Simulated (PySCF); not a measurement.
C2H8FNSi2, SMILES F[C@H]([SiH3])/N=C\[SiH3].

The structure is a stationary point at B3LYP-D3(BJ)/def2-SVP. The structure was generated by enumeration; whether it is a known compound was not checked. One conformer was computed; it need not be the lowest.

Two levels are set side by side: TDA-PBE/def2-SVPD (PySCF) and TDA-PBE0/def2-SVPD (PySCF). Vertical, same geometry. The lowest singlet is HOMO→LUMO 99 % with PBE and HOMO→LUMO 99 % with the other functional; states are paired by order. Differences are taken from unrounded values.

```json
[
 {"quantity": "lowest singlet excitation (eV)", "TDA-PBE": "4.17"},
 {"quantity": "lowest triplet excitation (TDA) (eV)", "TDA-PBE": "3.44"},
 {"quantity": "first bright state (f over 0.05) (eV)", "TDA-PBE": "5.42"},
 {"quantity": "its oscillator strength", "TDA-PBE": "0.21"}
]
```

Problem. These are the TDA-PBE values. What does TDA-PBE0 give? (The exact figures need the calculation; the answer reports its results.)

Solution. 
```
quantity                               TDA-PBE0  TDA-PBE minus TDA-PBE0
-------------------------------------  --------  ----------------------
lowest singlet excitation (eV)             4.40                   -0.23
lowest triplet excitation (TDA) (eV)       3.59                   -0.14
first bright state (f over 0.05) (eV)      6.21                   -0.79
its oscillator strength                    0.35                   -0.14
```

A lower first singlet is the usual sign of a functional without exact exchange. Differences between two approximate levels are no errors against the true value.

Rough cost on one machine, each run with all the roots and properties that it gave: TDA-PBE0 against TDA-PBE about 3 times.
